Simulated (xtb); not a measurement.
xtb was given this input:
```
$ xtb mol.xyz --gfn 1 --chrg -1 --ohess --json

# file mol.xyz
4

C      0.09443537     0.09844229     0.10070566
H     -0.62720871    -0.62142525     0.62463322
H      0.66399153    -0.60849894    -0.59880803
H     -0.60339501     0.63927042    -0.63005917
```

Question: What does this run give for the HOMO-LUMO gap, zero-point energy, total energy at the end of the optimisation, harmonic frequencies (imaginary ones negative)?

Answer: 
The HOMO-LUMO gap comes out as 6.78 eV and the zero-point energy comes out as 18.2 kcal/mol. The total energy at the end of the optimisation comes out as -3.8240 Eh. The harmonic frequencies (imaginary ones negative) is 1065, 1492, 1492, 2641, 3011, 3011 cm⁻¹.
